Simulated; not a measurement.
Geometry optimisation, RKS PBE-D4/def2-SVP.

Input file:

```yaml
crystal:
  periodic: [false, false, false]
  atoms:
    - { symbol: Ga, position_ang: [-0.073938, 0.211511, -0.033514] }
    - { symbol: H, position_ang: [0.120172, 0.247553, 1.529553] }
    - { symbol: Cl, position_ang: [1.825314, 0.344695, -1.085077] }
    - { symbol: C, position_ang: [-1.746803, 0.084359, -1.046459] }
    - { symbol: H, position_ang: [-2.228896, -0.893059, -0.836953] }
    - { symbol: H, position_ang: [-2.440184, 0.886958, -0.72733] }
    - { symbol: H, position_ang: [-1.554583, 0.168862, -2.13216] }
    - { symbol: Br, position_ang: [0.454907, -2.989811, 1.563525] }
    - { symbol: H, position_ang: [0.54871, -1.519966, 1.918717] }
basis:
  gaussian: { orbitals: def2-SVP }
hamiltonian:
  xc: pbe
  dispersion: d4
relax:
  f_tol: 0.03
  max_steps: 50
```

Run as:

```bash
$ dft run input.yaml --threads 4 --pin off --max-ram 5120MiB --backend cpu --events-out ev --progress --plain --runs-dir out
```

Problem. Where does it end, and by what steps?

Solution. It converged. After 36 steps the energy has fallen by 0.316 eV; H9 moved furthest, 1.50 Å. Joined: Ga1–Br8 (3.62 → 2.84 Å).

| step | energy less start (eV) | largest force component (eV/Å) | accepted |
| --- | --- | --- | --- |
| 0 | 0.0000 | 1.237 | yes |
| 2 | -0.0531 | 0.206 | yes |
| 4 | -0.0818 | 0.422 | yes |
| 6 | -0.0970 | 0.170 | yes |
| 8 | -0.1210 | 0.413 | yes |
| 10 | -0.1404 | 0.117 | yes |
| 12 | -0.1475 | 0.228 | yes |
| 14 | -0.1548 | 0.084 | yes |
| 16 | -0.1486 | 0.477 | no |
| 18 | -0.1629 | 0.112 | yes |
| 20 | -0.1652 | 0.198 | yes |
| 22 | -0.1721 | 0.032 | yes |
| 24 | -0.1660 | 0.715 | no |
| 26 | -0.1792 | 0.260 | yes |
| 28 | -0.1908 | 0.615 | yes |
| 30 | -0.2392 | 0.621 | yes |
| 32 | -0.3046 | 0.211 | yes |
| 34 | -0.3149 | 0.067 | yes |
| 36 | -0.3162 | 0.013 | yes |

```xyz
9
Properties=species:S:1:pos:R:3
Ga -0.328 0.223 0.433
H -0.306 0.984 1.806
Cl 1.798 -0.090 -0.338
C -1.678 -0.052 -0.964
H -2.645 -0.351 -0.514
H -1.829 0.895 -1.522
H -1.344 -0.833 -1.673
Br 0.054 -2.446 1.332
H 1.183 -1.788 0.591
```

Whether the end is a true minimum wasn't checked by a vibrational analysis.

Run time: 85 s on 4 threads of Arm Neoverse N1, on a shared host, peak memory 0.19 GiB.
